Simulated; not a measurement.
Species: sum formula NH4Cl, charge 0, multiplicity 1. SMILES: Cl.N
Structure (B3LYP-D3(BJ)/def2-TZVP minimum search):
```xyz
6

N     -0.0162    -0.0076    -1.8900
H      0.9291     0.0057    -2.2561
H     -0.5062     0.8049    -2.2471
H     -0.4807    -0.8378    -2.2407
Cl     0.0101     0.0048     1.1842
H     -0.0014    -0.0006    -0.1579
```

Atomisation energy built up term by term with the program (kcal/mol; UHF references for open shells; valence terms freeze the core; atomic spin-orbit terms are left out). CBS(X,Y): correlation extrapolated as X^-3; Hartree-Fock from the larger set.

```json
[
 {"term": "Hartree-Fock", "basis": "cc-pV(Q+d)Z", "kcal/mol": "[?]"},
 {"term": "CCSD correlation", "basis": "CBS(cc-pV(T+d)Z,cc-pV(Q+d)Z)", "kcal/mol": "[?]"},
 {"term": "(T)", "basis": "CBS(cc-pV(T+d)Z,cc-pV(Q+d)Z)", "kcal/mol": "6.46"},
 {"term": "core correlation", "basis": "cc-pwCVTZ", "kcal/mol": "0.98"},
 {"term": "scalar relativity (X2C)", "basis": "cc-pVTZ-DK against cc-pVTZ", "kcal/mol": "-0.53"},
 {"term": "sum: De", "basis": "", "kcal/mol": "[?]"}
]
```

### Question
Complete the blanks.

### Answer

- Hartree-Fock, kcal/mol: 281.63
- CCSD correlation, kcal/mol: 125.55
- sum: De, kcal/mol: 414.1
